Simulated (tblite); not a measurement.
Compound: C3H12Si4.
Numbering: `[SiH3:1][Si@H:2]1[CH2:3][CH:4]=[CH:5][SiH2:6][SiH2:7]1` (hydrogens: H8, H9, H10 on Si1; H11 on Si2; H12, H13 on C3; H14 on C4; H15 on C5; H16, H17 on Si6; H18, H19 on Si7)

A start from a force field or distance geometry was refined with tblite, GFN2-xTB geometry optimisation, gas phase. Values at the start:

```tsv
coordinate	start
Si1–Si2	2.278 Å
Si1–H8	1.482 Å
Si2–C3	1.871 Å
Si2–Si7	2.297 Å
Si2–H11	1.501 Å
C3–C4	1.516 Å
C3–H12	1.103 Å
C4=C5	1.329 Å
C4–H14	1.100 Å
C5–Si6	1.832 Å
C5–H15	1.090 Å
Si6–Si7	2.300 Å
Si6–H16	1.473 Å
Si6–H17	1.493 Å
Si7–H18	1.486 Å
Si7–H19	1.498 Å
Si1–Si2–C3	110.4°
Si1–Si2–Si7	107.9°
Si2–C3–C4	120.5°
Si2–Si7–Si6	97.9°
C3–Si2–Si7	106.9°
C3–C4–C5	131.7°
C4–C5–Si6	131.7°
C5–Si6–Si7	109.7°
```

Task: How do these coordinates change at the GFN2-xTB level?

Result: 
```tsv
coordinate	GFN2-xTB (Å or °)	change
Si2–C3	1.939	+0.068
C5–Si6	1.881	+0.049
Si1–Si2	2.319	+0.041
Si2–Si7	2.335	+0.038
C3–C4	1.485	-0.031
Si7–H19	1.471	-0.027
Si6–Si7	2.326	+0.026
Si6–H17	1.472	-0.021
Si2–H11	1.481	-0.020
Si1–H8	1.466	-0.016
C4–H14	1.086	-0.014
C3–H12	1.089	-0.014
Si7–H18	1.472	-0.014
C5–H15	1.083	-0.007
Si6–H16	1.468	-0.005
C4=C5	1.333	+0.004
Si1–Si2–Si7	120.5	+12.6
Si2–C3–C4	111.2	-9.3
C4–C5–Si6	124.8	-6.9
C3–Si2–Si7	100.0	-6.9
C5–Si6–Si7	102.9	-6.8
C3–C4–C5	125.3	-6.4
Si2–Si7–Si6	103.6	+5.7
Si1–Si2–C3	108.3	-2.1
```

The energy falls by 43.0 kJ/mol over 163 L-BFGS steps, the largest force on an atom goes from 1.70 to 0.007 eV/Å, and the atoms move by 0.964 Å rms after alignment. The bond that changes most is Si2–C3 (SiH silicon to sp3 carbon bound to silicon), which lengthens by 0.068 Å. Bonds longer at the end by more than 0.005 Å: 5 of 19; shorter: 11. Among the dihedrals that turn most is H17–Si6–Si7–H19, from -36° to 32°. Rotational constants go from 1444, 974.7, 831.9 to 1786, 836.1, 690.5 MHz.

Its GFN2-xTB frequencies are all real (lowest 30 cm⁻¹). The numbers are those of one conformer. 3 starts were optimised and ended at 0.00, 0.02 and 0.29 kcal/mol (GFN2-xTB); the lowest of these is shown.

The numbers are calculated, not measured.

Wall times with 19 atoms in the input: GFN2-xTB harmonic vibrations run, 1.1 s; GFN2-xTB geometry optimisation, 1.8 s. They ran on one thread of Arm Neoverse V1. This isn't a like-for-like benchmark. The hosts were shared with other jobs, which can slow a run.
